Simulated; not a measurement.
AlMe2(OtBu) (C6H15AlO). Total charge 0; singlet. Geometry r2SCAN-D4/def2-SVP; atoms count from 1.

```xyz
23

Al    0.907   -1.294   -0.759
C     0.994   -1.338   -2.711
H     1.448   -2.261   -3.107
H     1.592   -0.491   -3.095
H    -0.006   -1.232   -3.165
C     1.793   -2.591    0.404
H     1.082   -3.044    1.116
H     2.569   -2.104    1.020
H     2.281   -3.412   -0.148
O     0.026   -0.051   -0.033
C    -0.700    0.981    0.576
C    -0.620    2.226   -0.314
C    -2.155    0.525    0.724
C    -0.087    1.265    1.952
H    -1.176    3.071    0.123
H     0.431    2.532   -0.442
H    -1.038    2.008   -1.309
H    -2.582    0.296   -0.265
H    -2.773    1.303    1.199
H    -2.204   -0.386    1.342
H     0.967    1.564    1.841
H    -0.124    0.359    2.577
H    -0.624    2.073    2.473
```

(1) Estimate the Mulliken populations from the PBE0/def2-TZVP orbitals of the program.

(2) And the Mayer bond orders between heavy atoms (over 0.3)?

Results:

(1) 
| atom | charge (e) |
| --- | --- |
| Al1 | 0.50 |
| C2 | -0.60 |
| H3 | 0.14 |
| H4 | 0.14 |
| H5 | 0.14 |
| C6 | -0.61 |
| H7 | 0.14 |
| H8 | 0.14 |
| H9 | 0.14 |
| O10 | -0.26 |
| C11 | 0.15 |
| C12 | -0.35 |
| C13 | -0.37 |
| C14 | -0.35 |
| H15 | 0.11 |
| H16 | 0.11 |
| H17 | 0.12 |
| H18 | 0.12 |
| H19 | 0.11 |
| H20 | 0.12 |
| H21 | 0.11 |
| H22 | 0.12 |
| H23 | 0.11 |
Mulliken values depend strongly on the basis.

(2) Al1–C2 0.98 (1.95 Å); Al1–C6 0.98 (1.95 Å); Al1–O10 1.26 (1.69 Å); O10–C11 0.92 (1.40 Å); C11–C12 0.97 (1.53 Å); C11–C13 0.97 (1.53 Å); C11–C14 0.97 (1.53 Å).
